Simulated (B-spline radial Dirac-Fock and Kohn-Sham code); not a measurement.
# X-ray scattering factor of Ds¹⁰²⁺

System: the Ds¹⁰²⁺ ion in the configuration [He] 2s2 2p4 (predicted ground configuration).

Calculated with a B-spline atomic structure program, using Dirac-Fock densities. f₀ is the Fourier transform of the spherical electron density, S the Waller-Hartree incoherent function, and s = sin θ/λ.

```
s (Å⁻¹)     f₀      S
      0  8.000  0.000
   0.05  8.000  0.000
    0.1  7.999  0.001
   0.15  7.998  0.003
    0.2  7.996  0.005
   0.25  7.994  0.008
    0.3  7.992  0.011
   0.35  7.989  0.015
    0.4  7.985  0.019
   0.45  7.981  0.025
    0.5  7.977  0.030
    0.6  7.967  0.044
    0.7  7.955  0.059
    0.8  7.941  0.077
    0.9  7.926  0.098
      1  7.908  0.120
    1.1  7.889  0.145
    1.2  7.869  0.172
    1.4  7.822  0.233
    1.6  7.769  0.302
    1.8  7.709  0.379
      2  7.643  0.463
    2.5  7.453  0.704
      3  7.231  0.982
    3.5  6.982  1.287
      4  6.711  1.611
      5  6.125  2.286
      6  5.517  2.954
```

f₀ starts at the number of electrons, 8. The sum of ⟨r²⟩ over the electrons is 0.01253 bohr².
